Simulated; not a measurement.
Consider the redistribution: `C[Si](Cl)(Cl)[GeH3]` + `BN(C)C` → `B[N](C)[GeH3]` + `C[Si](C)(Cl)Cl`.

Isolated molecules relaxed with PBE0-D4/def2-TZVP; ΔE leaves out vibrations. CCSD(T)/CBS adds triple-zeta CCSD(T) − MP2 to the extrapolated MP2 energy (def2 sets, frozen cores). DFT in def2-TZVPP. HSE06 is defined as in plane-wave codes. For Ge outer-core shells are correlated without core-valence functions, which leaves a few kJ/mol of doubt a bond. Scalar relativity is left out up to krypton.

`C[Si](Cl)(Cl)[GeH3]`:

Z-matrix (Å, degrees):
```
C
Si 1 1.854
H 1 1.092 2 110.2
H 1 1.092 2 110.2 3 -120.1
H 1 1.092 2 110.1 3 119.9
Cl 2 2.060 1 108.6 3 -178.3
Cl 2 2.060 1 108.6 3 -61.3
Ge 2 2.377 1 115.2 3 60.2
H 8 1.537 2 109.8 1 60.0
H 8 1.537 2 109.8 1 -59.6
H 8 1.534 2 109.7 1 -179.8
```

`BN(C)C`:

Z-matrix (Å, degrees):
```
C
N 1 1.445
H 1 1.096 2 110.9
H 1 1.088 2 109.9 3 -120.3
H 1 1.096 2 110.9 3 119.4
C 2 1.445 1 113.1 3 -59.7
B 2 1.385 1 123.4 3 120.3
H 6 1.096 2 110.9 1 59.7
H 6 1.096 2 110.9 1 -59.6
H 6 1.088 2 109.9 1 -180.0
H 7 1.198 2 118.9 1 -180.0
H 7 1.198 2 118.9 1 0.0
```

`B[N](C)[GeH3]`:

Cartesian coordinates in Å:
```
B 0.318 1.026 -1.264
N 0.112 0.089 -0.260
C 0.658 -1.257 -0.318
Ge -0.890 0.477 1.260
H -0.160 2.120 -1.157
H 0.973 0.722 -2.223
H 1.225 -1.384 -1.241
H -0.135 -2.011 -0.293
H 1.328 -1.452 0.527
H -2.059 -0.523 1.328
H -1.384 1.920 1.152
H 0.012 0.273 2.491
```

`C[Si](C)(Cl)Cl`:

Cartesian coordinates in Å:
```
C 1.113 -1.078 -0.410
Si 0.204 0.225 0.540
C -1.364 0.801 -0.256
Cl -0.240 -0.514 2.409
Cl 1.449 1.845 0.788
H 1.387 -0.704 -1.399
H 2.024 -1.369 0.116
H 0.485 -1.964 -0.532
H -1.155 1.226 -1.240
H -1.845 1.566 0.357
H -2.058 -0.035 -0.374
```

```csv
level,ΔE (kJ/mol)
r2SCAN0-D4,-56.6
r2SCANh,-55.6
HSE06,-47.0
HF/def2-SVP,-58.6
```

Task: What does CCSD(T)/CBS give? (An estimate is asked.)

Result: the program gave: -60.4 kJ/mol. The listed levels differ from it by 3.8, 4.8, 13.4, 1.8 kJ/mol.

Largest T1 diagnostic among the species: 0.013.

From BLYP to BHLYP (50 % exact exchange), in def2-TZVPP and without D4, ΔE moves by −11.2 kJ/mol. At CCSD(T), def2-SVP lies +10.5 kJ/mol from the extrapolated value and def2-TZVPP −2.3 kJ/mol. Leaving LDA and LC-ωPBE aside and taking each functional with its dispersion term where it has one, the values, not all of them listed here, spread over 19.1 kJ/mol, from ωB97M-V to PBE-D4.

CCSD(T)/CBS has its own doubt, a few kJ/mol and more with outer-core shells, so smaller differences from it don't rank the levels.

Wall-clock times of runs on species here (11 to 12 atoms): PBE-D4/def2-TZVPP single point (4 runs), 3.3 to 6.5 s each on 2 to 4 threads; PBE0-D4/def2-TZVPP single point (4 runs), 4.4 to 6.5 s each on 2 to 4 threads; CCSD(T)/def2-SVP single point (4 runs), 5.5 to 13 s each on 2 to 4 threads; B97M-V/def2-TZVPP single point (4 runs), 12 to 20 s each on 2 to 4 threads; PBE0-D4/def2-TZVP relaxation (4 runs), 9.5 to 41 s each on 2 to 4 threads, plus one NVIDIA H100 GPU for one of the runs; CCSD(T)/def2-TZVPP single point (4 runs), 3.3 s to 7.2 min each on 2 to 4 threads, plus one NVIDIA H100 GPU for one of the runs. They ran on various AMD EPYC and Arm Neoverse processors (where recorded). Some hosts and some GPUs were shared, so the times are rough. The program was a development build.
